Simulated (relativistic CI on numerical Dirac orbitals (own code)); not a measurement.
# What each ingredient does to the levels of Og⁹⁶⁺

Base calculation: Dirac-Coulomb-Breit CI, orbitals from a KLI potential per configuration, model QED (radiative potential, 1s self-energy scaled to tabulated hydrogen-like ionisation energies up to Z = 110 and extrapolated), unscaled Slater integrals.

CI space (outside the closed core [Ne]): 3s2 3p6 3d4, 3s2 3p5 3d5, 3s2 3p4 3d6, 3s 3p6 3d5, 3p6 3d6, 3s2 3p6 3d3 4s, 3s 3p5 3d6, 3s2 3p6 3d3 4p, 3s2 3p6 3d3 4d, 3s2 3p5 3d4 4s, 3s2 3p6 3d3 4f, 3s2 3p6 3d2 4s2, 3s2 3p6 3d2 4s 4p, 3s2 3p6 3d2 4s 4d, 3s2 3p5 3d3 4s2, 3s2 3p6 3d2 4p2. Levels of other configurations are missing.

Variants: (1) configuration mixing switched off; (2) one mean potential for all configurations. Shifts of the energy above 3s2 3p6 3d4 3P_0, in eV, for the lowest level and the first level of each name with at least 55 % of one term (blank where a level changes its place among those of its configuration and J or its character, or is not in the variant):

| Level | Base | Δ(1) | Δ(2) |
| --- | --- | --- | --- |
| 3s2 3p6 3d4 3P_0 | 0.00 | 0.00 | 0.00 |
| 3s2 3p6 3d4 5D_2 | 1261.22 | -2.17 | -0.01 |
| 3s2 3p6 3d4 5D_0 | 1264.43 | -1.59 | -0.01 |
| 3s2 3p6 3d4 3H_5 | 1270.87 | -2.71 | -0.01 |
| 3s2 3p6 3d4 1I_6 | 1272.37 | -2.99 | -0.01 |
| 3s2 3p6 3d4 3F_4 | 1328.97 | -1.24 | -0.01 |
| 3s2 3p6 3d4 1S_0 | 1394.99 | +0.98 | -0.02 |
| 3s2 3p5 3d5 3P°_0 | 1908.19 | -4.34 | -1.48 |
| 3s2 3p6 3d4 3H_6 | 1913.54 | -3.27 | -0.01 |
| 3s2 3p6 3d4 3G_5 | 1916.09 | -2.84 | -0.01 |

At this charge energies of transitions that change n are usually good to better than 1 %, and those within a shell (Δn = 0) to a few per cent.

Ionisation energy from the two ground configurations alone: base 16041.9 eV.

LS names give the leading component of a level, which can be under half, so a name can repeat, a term be missing and a line seem to break the LS rules.

Timing: 3 timed runs behind this took 0.85 to 1 s of wall time each, on one thread (processor not recorded).
